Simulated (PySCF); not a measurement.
Species: 4-fluorophenylboronic acid, C₆H₆BFO₂.
Atom-mapped SMILES: `[OH:1][B:2]([OH:3])[c:4]1[cH:5][cH:6][c:7]([F:8])[cH:9][cH:10]1` (hydrogens: H11 on O1; H12 on O3; H13 on C5; H14 on C6; H15 on C9; H16 on C10)

Level of theory: PBE0-D3(BJ)/def2-SVP geometry optimisation, gas phase in PySCF 2.14.0.

Give the optimised bond lengths and angles.

| bond | length (Å) |
| --- | --- |
| O1–B2, B2–O3 | 1.366 |
| B2–C4 | 1.563 |
| C4–C5, C4–C10 | 1.403 |
| C5–C6, C9–C10 | 1.392 |
| C6–C7, C7–C9 | 1.390 |
| C7–F8 | 1.333 |
| O1–H11, O3–H12 | 0.961 |
| C5–H13, C10–H16 | 1.093 |
| C6–H14, C9–H15 | 1.092 |

Bonds in one row agree within 0.01 Å and their mean is given. A selection of angles:
| angle | degrees |
| --- | --- |
| B2–O1–H11 | 115.6 |
| O1–B2–O3 | 123.9 |
| O1–B2–C4 | 118.2 |
| B2–C4–C5 | 121.0 |
| C5–C4–C10 | 118.0 |
| C4–C5–C6 | 121.5 |
| C4–C5–H13 | 119.0 |
| C6–C5–H13 | 119.4 |
| C5–C6–C7 | 118.6 |
| C5–C6–H14 | 122.1 |
| C7–C6–H14 | 119.3 |
| C6–C7–F8 | 119.1 |
| C6–C7–C9 | 121.8 |
| H12–O3–B2 | 115.7 |

Torsions: O1–B2–C4–C5 179° (antiperiplanar); H11–O1–B2–O3 0° (synperiplanar); H12–O3–B2–O1 0° (synperiplanar).

O1 (boron-bound oxygen) is bent (angle 115.6°). The 10 heavy atoms lie in one plane (0.006 Å rms). B2 (three-coordinate boron) is planar (angles 123.9°, 118.2° and 118.0°, sum 360.0°, 0.00 Å off the plane of its three neighbours). Of the pairs four or more bonds apart, O3···H13 is among the closest relative to their van der Waals radii: 2.56 Å, 94 % of the sum of Bondi's values. The 6-membered ring C4–C5–C6–C7–C9–C10 has internal angles of 118.0° to 121.8°; it is planar, 0.00 Å rms from its mean plane, widest ring torsion 0°.

Point group: C2v (tolerance 0.08 Å). PBE0-D3(BJ)/def2-SVP frequencies: not computed here. One conformer, not necessarily the lowest (H–O1–B2–O3 0°, O1–B2–O3–H 0°).

The run took 53 s of wall time on one thread of an Arm Neoverse V2, no GPU, shared host with 48 logical CPUs at a one-minute load of 13, and the process peaked at 0.69 GiB of memory. This is the geometry optimisation.
